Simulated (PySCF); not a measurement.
C2H4NO, charge -1, singlet, geometry from GFN2-xTB (a state made from the parent by changing its charge) (in this run its highest filled SCF level lies above zero, so its values depend strongly on the basis, on diffuse functions most of all); SVWN5/6-31G* in PySCF.

Here is a job for PySCF.
```python
from pyscf import gto, scf, dft

mol = gto.M(
    atom='''
C    -1.44487936   -0.18709527   -0.02399125
N    -0.22781840   -0.42226441   -0.76011972
C     0.86541682    0.00123629   -0.19983620
O     1.08476800    0.58714188    0.87877239
H    -2.13293405    0.43677800   -0.61660762
H    -1.95868284   -1.14153000    0.17227513
H    -1.26945368    0.31497233    0.93996707
H     1.75443052   -0.23635047   -0.86201101
''',
    basis='6-31g*',
    charge=-1,
    verbose=4,
)

mf = dft.RKS(mol)
mf.xc = 'lda,vwn'
mf.grids.radi_method = dft.radi.mura_knowles
mf.kernel()
mf.analyze()
```

It wrote (shortened):

```
PySCF version 2.14.0

[INPUT] verbose = 4
[INPUT] num. atoms = 8
[INPUT] num. electrons = 32
[INPUT] charge = -1
[INPUT] spin (= nelec alpha-beta = 2S) = 0
[INPUT] symmetry False subgroup None
[INPUT] Mole.unit = angstrom
[INPUT] Symbol           X                Y                Z      unit          X                Y                Z       unit  Magmom
[...]
nuclear repulsion = 113.361442834388
number of shells = 32
number of NR pGTOs = 124
number of NR cGTOs = 64
basis = 6-31g*
ecp = {}

******** <class 'pyscf.dft.rks.RKS'> ********
method = RKS
initial guess = minao
damping factor = 0
level_shift factor = 0
DIIS = <class 'pyscf.scf.diis.CDIIS'>
diis_start_cycle = 1
diis_space = 8
diis_damp = 0
SCF conv_tol = 1e-09
SCF conv_tol_grad = None
SCF max_cycles = 50
direct_scf = True
direct_scf_tol = 1e-13
XC library pyscf.dft.libxc version 7.1.2
    S. Lehtola, C. Steigemann, M. J. T. Oliveira, and M. A. L. Marques,  SoftwareX 7, 1–5 (2018)
XC functionals = lda,vwn
    P. A. M. Dirac,  Math. Proc. Cambridge Philos. Soc. 26, 376 (1930)
    F. Bloch,  Z. Phys. 57, 545 (1929)
    S. H. Vosko, L. Wilk, and M. Nusair,  Can. J. Phys. 58, 1200 (1980)
radial grids: Mura-Knowles [JCP 104, 9848 (1996); DOI:10.1063/1.471749] log3 quadrature radial grids
becke partition: Becke, JCP 88, 2547 (1988); DOI:10.1063/1.454033
pruning grids: <function nwchem_prune>
grids dens level: 3
symmetrized grids: False
atomic radii adjust function: <function treutler_atomic_radii_adjust>
small_rho_cutoff = 0
Set gradient conv threshold to 3.16228e-05
Initial guess from minao.
tot grids = 91136
init E= -207.151776030025
[...]
cycle= 1 E= -206.669205204527  delta_E= 0.483  |g|= 0.952  |ddm|=  2.8
[...]
cycle= 2 E= -205.541196052432  delta_E= 1.13  |g|= 2.37  |ddm|= 6.58
[...]
cycle= 3 E= -206.770071646271  delta_E= -1.23  |g|= 0.638  |ddm|= 6.02
[...]
cycle= 4 E= -206.860281705656  delta_E= -0.0902  |g|= 0.236  |ddm|= 0.957
[...]
cycle= 5 E= -206.870107339719  delta_E= -0.00983  |g|= 0.103  |ddm|= 0.237
[...]
cycle= 6 E= -206.872491170642  delta_E= -0.00238  |g|= 0.0197  |ddm|= 0.109
[...]
cycle= 7 E= -206.872596142958  delta_E= -0.000105  |g|= 0.00313  |ddm|= 0.03
[...]
cycle= 8 E= -206.872598191009  delta_E= -2.05e-06  |g|= 0.00134  |ddm|= 0.00627
[...]
cycle= 9 E= -206.872598627542  delta_E= -4.37e-07  |g|= 0.000296  |ddm|= 0.0016
[...]
cycle= 10 E= -206.872598647081  delta_E= -1.95e-08  |g|= 7.01e-05  |ddm|= 0.000359
[...]
cycle= 11 E= -206.872598648439  delta_E= -1.36e-09  |g|= 8.66e-06  |ddm|= 9.85e-05
[...]
cycle= 12 E= -206.87259864846  delta_E= -2.11e-11  |g|= 1.2e-06  |ddm|= 1.36e-05
[...]
Extra cycle  E= -206.872598648457  delta_E= 3.18e-12  |g|= 3.49e-06  |ddm|= 5.33e-06
converged SCF energy = -206.872598648457
**** SCF Summaries ****
Total Energy =                        -206.872598648456972
Nuclear Repulsion Energy =             113.361442834387503
One-electron Energy =                 -515.560261809585199
Two-electron Energy =                  195.326220326740724
Two-electron Coulomb Energy =          221.707399261849275
DFT Exchange-Correlation Energy =      -26.381178935108551
HOMO-LUMO gap [eV] =                     5.560657998629488
**** MO energy ****
[...]
 ** Mulliken pop on meta-lowdin orthogonal AOs  **
 ** Mulliken pop  **
 ** Mulliken atomic charges  **
charge of    0C =     -0.25884
charge of    1N =     -0.47385
charge of    2C =      0.15252
charge of    3O =     -0.61542
charge of    4H =      0.06588
charge of    5H =      0.06601
charge of    6H =      0.07568
charge of    7H =     -0.01197

WARN: System has nonzero charge -1; the dipole moment is origin-dependent.
Location of origin: [0. 0. 0.]

Dipole moment(X, Y, Z, Debye): -1.83468, -0.19044,  0.05732
```
